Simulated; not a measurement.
Reactions of `B[Se]C(N)O`.

Program: an electronic-structure code. Geometries: PBE0-D4/def2-TZVP. ΔE: electronic, gas phase. CCSD(T)/CBS adds triple-zeta CCSD(T) − MP2 to the extrapolated MP2 energy (def2 sets, frozen cores). This one scheme is used for every species, atoms too. Functionals use def2-TZVPP. Open shells (•) are unrestricted, without spin–orbit coupling. Spin–orbit coupling would lower the free atoms: a little for B, C, O; clearly for Se. Bonds to Se are less sure, by a few kJ/mol each and by 10 to 20 or more in all where they break to atoms, as the def2 sets lack core-valence functions. Scalar relativity is left out up to krypton. One conformer a species, not always the lowest.

| reaction | CCSD(T)/CBS(def2) (kJ/mol) |
| --- | --- |
| `B[Se]C(N)O` + H₂O → `NC(O)O` + `B[SeH]` | ? |
| `B[Se]C(N)O` → B• + C• + 6 H• + N• + O• + Se• | 3855 |
| `B[Se]C(N)O` + CH₄ → `B[Se]C(C)O` + NH₃ | -18 |
| `B[Se]C(N)O` + `BF` → `NC(O)BF` + `B[SeH]` | -26 |

Task: Fill in the missing values. (An estimate is asked.)

Result: the program gave: `B[Se]C(N)O` + H₂O → `NC(O)O` + `B[SeH]`: -2.3 kJ/mol.

Largest T1 diagnostic: 0.014, for B•.

Wall times of runs on species here (3 to 12 atoms): PBE0-D4/def2-TZVPP single point (9 runs), 0.2 to 3.8 s each; PBE0-D4/def2-TZVP relaxation (9 runs), 0.8 s to 4 min each. They ran on 2 to 4 threads of various AMD EPYC and Arm Neoverse processors (where recorded). Some hosts were shared, and the program was a development build.
